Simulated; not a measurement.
Species: the protactinium ion Pa85+. Configuration: [He] 2s2 2p2. Method: scalar-relativistic Kohn-Sham, PBE, spin-polarised, spherical densities, finite nucleus; open shells are filled with parallel spins first (spin-orbit coupling, left out, can overturn this in heavy ions); Fermi nuclear charge, rms radius 5.6995 fm; computed with a radial shooting solver on a logarithmic mesh with Libxc functionals.

Unscreened Slater integrals over Kohn-Sham orbitals (cm^-1). They are taken over the spin-up orbitals. Empty in this configuration: 3s.

integral,value
"F0(2p,2p)",3841100
"F2(2p,2p)",1812200
"F0(2p,2s)",3634900
"G1(2p,2s)",2102300
"F0(2p,1s)",5245400
"G1(2p,1s)",1016500
"F0(2p,3s)",1906500
"G1(2p,3s)",208480
"F0(2s,2s)",3513100
"F0(2s,1s)",5024700
"G0(2s,1s)",551670
"F0(2s,3s)",1881100
"G0(2s,3s)",170370
"F0(1s,1s)",1.5215e+07
"F0(1s,3s)",2249100
"G0(1s,3s)",133670
"F0(3s,3s)",1464500

Derived for the open shells (J is the average intra-shell exchange parameter used in DFT+U). 2p: J = F2/5 = 362400 cm^-1.

Timing: the calculation behind this took 0.08 s on one thread (processor not recorded).
